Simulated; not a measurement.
**Molecular dynamics of CH₇NSi₂**

The input (input.yaml):

```yaml
crystal:
  periodic: [false, false, false]
  atoms:
    - { symbol: C, position_ang: [-0.900087, 0.959806, 0.068584] }
    - { symbol: "N", position_ang: [0.589283, 0.895434, -0.768169] }
    - { symbol: Si, position_ang: [1.106508, -0.75956, -0.194112] }
    - { symbol: Si, position_ang: [-0.846761, -0.597006, 1.077686] }
    - { symbol: H, position_ang: [0.348255, 1.671082, 0.022959] }
    - { symbol: H, position_ang: [-1.683875, 1.291176, -0.621444] }
    - { symbol: H, position_ang: [0.528881, 1.169591, -1.755843] }
    - { symbol: H, position_ang: [0.911839, -1.647262, -1.392604] }
    - { symbol: H, position_ang: [2.564128, -0.826228, 0.177275] }
    - { symbol: H, position_ang: [-0.802695, -0.424268, 2.570694] }
    - { symbol: H, position_ang: [-1.750076, -1.789965, 0.835675] }
basis:
  gaussian: { orbitals: "6-31G*" }
hamiltonian:
  xc: pbe
  dispersion: d4
md:
  timestep: 0.5
  n_steps: 200
  ensemble: nve
  temperature: 300.0
  initial_velocities: maxwell_boltzmann
  seed: 7120
```

Run as:

```bash
$ dft run input.yaml --threads 2 --pin off --max-ram 3072MiB --backend cpu --events-out ev --progress --plain --runs-dir out
```

It starts at the highest image of a converged band. Of that band: Neighbouring images differ by up to 1.5 eV, so the band resolves the path poorly. A vibrational analysis at the climbing image gives one clearly imaginary mode, 1379i cm⁻¹: a first-order saddle point.

Output, in part (step lines, the closing report, with atoms numbered from 0):

```
md step     0: t =     0.00 fs  T =   300.0 K  F+E_penalty+E_count = -18380.18386497 eV  E_kin = 0.349002 eV  conserved = -18379.83486298 eV  (28 SCF iters)
[... lines left out ...]
Total energy: -18381.59350276 eV, -675.5111017349 hartree
Atom 0 at    -0.763173     1.032881     0.032097 Å, force    -5.551235     0.189267     1.399364 eV/Å
Atom 1 at     0.443037     0.755497    -0.674582 Å, force     1.172139     2.396073    -1.002243 eV/Å
Atom 2 at     1.121451    -0.770202    -0.246203 Å, force     0.849155    -0.821331     1.366732 eV/Å
Atom 3 at    -0.792868    -0.554129     1.047115 Å, force    -0.591377    -1.336775     0.949231 eV/Å
Atom 4 at    -1.520547     1.878826     0.592993 Å, force     3.749753    -0.120855    -0.655936 eV/Å
Atom 5 at    -1.723432     0.842481    -0.540806 Å, force     0.846690    -0.600264    -0.898073 eV/Å
Atom 6 at     0.883881     1.472157    -1.258432 Å, force    -0.200050     0.044816    -0.096892 eV/Å
Atom 7 at     1.153639    -1.934714    -1.176185 Å, force     0.126859     0.061669    -0.517514 eV/Å
Atom 8 at     2.537153    -0.661339     0.417143 Å, force    -0.725128    -0.115814    -0.441653 eV/Å
Atom 9 at    -0.621865    -0.731610     2.555472 Å, force    -0.103067     0.414306    -0.289487 eV/Å
Atom 10 at    -2.109503    -1.245992     0.683984 Å, force     0.426261    -0.111092     0.186470 eV/Å
Dipole moment:     0.009234     0.222023    -0.164146 e Å
```

The steps, from the saved trajectory:

| time (fs) | T (K) | potential energy less start (eV) | conserved less start (meV/atom) |
| --- | --- | --- | --- |
| 0.0 | 300 | 0.000 | 0.00 |
| 3.0 | 226 | 0.087 | 0.06 |
| 6.0 | 179 | 0.141 | 0.06 |
| 9.0 | 223 | 0.091 | 0.10 |
| 12.0 | 615 | -0.364 | 0.21 |
| 15.0 | 1820 | -1.769 | -0.12 |
| 18.0 | 2329 | -2.366 | -0.49 |
| 21.0 | 1359 | -1.232 | 0.04 |
| 24.0 | 821 | -0.606 | 0.07 |
| 27.0 | 1075 | -0.901 | 0.06 |
| 30.0 | 1418 | -1.308 | -0.58 |
| 33.0 | 2241 | -2.274 | -1.36 |
| 36.0 | 1242 | -1.095 | 0.11 |
| 39.0 | 925 | -0.727 | -0.04 |
| 42.0 | 1349 | -1.219 | 0.14 |
| 45.0 | 1456 | -1.368 | -2.09 |
| 48.0 | 2151 | -2.170 | -1.57 |
| 51.0 | 1290 | -1.151 | 0.02 |
| 54.0 | 907 | -0.706 | 0.05 |
| 57.0 | 1231 | -1.082 | 0.11 |
| 60.0 | 2225 | -2.259 | -1.73 |
| 63.0 | 1228 | -1.102 | -1.99 |
| 66.0 | 1379 | -1.255 | 0.01 |
| 69.0 | 729 | -0.498 | 0.13 |
| 72.0 | 1204 | -1.053 | -0.13 |
| 75.0 | 1777 | -1.724 | -0.50 |
| 78.0 | 991 | -0.794 | 0.94 |
| 81.0 | 1324 | -1.193 | -0.15 |
| 84.0 | 1298 | -1.162 | -0.03 |
| 87.0 | 2007 | -1.988 | -0.20 |
| 90.0 | 1794 | -1.734 | 0.32 |
| 93.0 | 1478 | -1.374 | -0.36 |
| 96.0 | 761 | -0.535 | 0.14 |
| 99.0 | 1144 | -0.981 | 0.08 |

All steps were run. Fragments with unpaired electrons part while the orbitals are held closed-shell, so from then on the energies and the motion are artefacts of the method.

The step under study would form N2–H5 and break C1–H5. These pairs go: N2–H5 1.13 → 2.59 Å, C1–H5 1.44 → 1.27 Å. In the last frame they stand as before the step (other bonds may differ from the relaxed reactants and products). These pairs come and go: their bonding changes 14 times, last at 100 of 100 fs, so the outcome isn't settled. It ends as one piece, CH7NSi2. Pairs count as bonded within 1.25 times the sum of covalent radii (0.12 Å more for H–H).

Last frame:

```xyz
11
Properties=species:S:1:pos:R:3
C -0.763 1.033 0.032
N 0.443 0.755 -0.675
Si 1.121 -0.770 -0.246
Si -0.793 -0.554 1.047
H -1.520 1.879 0.593
H -1.723 0.843 -0.541
H 0.884 1.472 -1.258
H 1.154 -1.935 -1.176
H 2.537 -0.661 0.417
H -0.622 -0.732 2.555
H -2.110 -1.246 0.684
```

Run time: 4.8 min on 2 threads of Arm Neoverse V2, on a shared host, peak memory 0.12 GiB.
